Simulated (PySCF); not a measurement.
Members of one family of related compounds. Theory: TDDFT PBE0/def2-SVPD, vertical, gas phase, core orbitals frozen in the response (PySCF). Geometries: GFN2-xTB; one conformer of each isolated species. Triplets are in the Tamm–Dancoff approximation.

Question: Rank by computed lowest singlet excitation energy, lowest first.
A. `C#Cc1nn(C)nc1C`
B. `n1(nc(c(F)n1)C)C`
C. `Cc1nn(C)nc1Cl`
D. `CC(=O)c1cnn(C)n1`
E. `Cc1nn(C)nc1C#N`
F. `Cn1nc(cn1)C`

Answer: D (3.99 eV), A (5.53 eV), E (5.89 eV), C (6.04 eV), B (6.19 eV), F (6.37 eV).

| SMILES | S1 (eV) | α (au) | first f ≥ 0.01 (nm) | LUMO (eV) | T1 (eV) | gap (eV) | S1 mainly |
| --- | --- | --- | --- | --- | --- | --- | --- |
| CC(=O)c1cnn(C)n1 | 3.99 | 82.8 | 217 | -1.53 | 3.44 | 6.02 | H→L (96%) |
| C#Cc1nn(C)nc1C | 5.53 | 92.6 | 224 | -0.65 | 3.99 | 6.28 | H→L (91%) |
| Cc1nn(C)nc1C#N | 5.89 | 84.2 | 210 | -1.21 | 4.30 | 6.65 | H→L (91%) |
| Cc1nn(C)nc1Cl | 6.04 | 81.6 | 205 | -0.32 | 4.54 | 6.88 | H→L (94%) |
| Cc1nn(C)nc1F | 6.19 | 68.0 | 200 | -0.30 | 4.57 | 7.02 | H→L (95%) |
| Cc1cnn(C)n1 | 6.37 | 67.2 | 195 | 0.02 | 4.76 | 7.26 | H-2→L (82%) |

H and L stand for HOMO and LUMO.

- `CC(=O)c1cnn(C)n1`: Löwdin shares by element: HOMO oxygen 63%, carbon 30% or more; LUMO carbon 34% or more, oxygen 23%, nitrogen 18% or more (atoms not listed hold the other 25%).
- `C#Cc1nn(C)nc1C`: Löwdin shares by element: HOMO carbon 51% or more, nitrogen 17% or more (atoms not listed hold the other 33%); LUMO nitrogen 42% or more, carbon 28% or more (atoms not listed hold the other 30%).
- `Cc1nn(C)nc1C#N`: Löwdin shares by element: HOMO carbon 36% or more, nitrogen 34% or more (atoms not listed hold the other 30%); LUMO nitrogen 60% or more, carbon 14% or more (atoms not listed hold the other 26%).
- `Cc1nn(C)nc1Cl`: Löwdin shares by element: HOMO carbon 37% or more, nitrogen 21% or more, chlorine 21% (atoms not listed hold the other 22%); LUMO nitrogen 68%, carbon 12% or more (atoms not listed hold the other 20%).
- `Cc1nn(C)nc1F`: Löwdin shares by element: HOMO carbon 41% or more, nitrogen 24% or more, fluorine 9% (atoms not listed hold the other 26%); LUMO nitrogen 68%, carbon 12% or more (atoms not listed hold the other 20%).
- `Cc1cnn(C)n1`: Löwdin shares by element: HOMO carbon 44% or more, nitrogen 30% or more (atoms not listed hold the other 26%); LUMO nitrogen 68%, carbon 12% or more (atoms not listed hold the other 20%).

Cost: 6 timed runs behind this (TDDFT PBE0/def2-SVPD; inputs of 14 to 16 atoms) took 35 s to 1.9 min of wall time each (median 55 s), on one thread of Arm Neoverse V1 or Arm Neoverse V2 (where recorded). Some hosts were shared with other jobs, which can slow a run.
